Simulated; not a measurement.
All-electron atom: Bk42+ in [Kr] 4d10 4f9. Calculated with a radial shooting solver on a logarithmic mesh with Libxc functionals: non-relativistic Kohn-Sham, SCAN, spin-polarised, spherical densities, point nucleus; open shells are filled with parallel spins first (spin-orbit coupling, left out, can overturn this in heavy ions); meta-GGA in the generalised Kohn-Sham scheme; relativity is left out, which matters for an element this heavy.

Unscreened Slater integrals over Kohn-Sham orbitals (cm^-1). They are taken over the spin-up orbitals.

\begin{tabular}{lr}
integral & value \\ \hline
F0(4f,4f) & 683900 \\
F2(4f,4f) & 364970 \\
F4(4f,4f) & 238870 \\
F6(4f,4f) & 175000 \\
F0(4f,4d) & 646040 \\
F2(4f,4d) & 321600 \\
F4(4f,4d) & 208370 \\
G1(4f,4d) & 325700 \\
G3(4f,4d) & 225690 \\
G5(4f,4d) & 166110 \\
F0(4f,4p) & 633950 \\
F2(4f,4p) & 315220 \\
G2(4f,4p) & 237460 \\
G4(4f,4p) & 176690 \\
F0(4d,4d) & 624420 \\
F2(4d,4d) & 320160 \\
F4(4d,4d) & 217850 \\
F0(4d,4p) & 613680 \\
F2(4d,4p) & 315680 \\
G1(4d,4p) & 384370 \\
G3(4d,4p) & 248270 \\
F0(4p,4p) & 605460 \\
F2(4p,4p) & 317680 \\
\end{tabular}

Derived for the open shells (J is the average intra-shell exchange parameter used in DFT+U). 4f: F4/F2 = 0.654, F6/F2 = 0.479, J = (286 F2 + 195 F4 + 250 F6)/6435 = 30260 cm^-1.

Time and hardware: the run behind this took 0.13 s on one thread (processor not recorded).
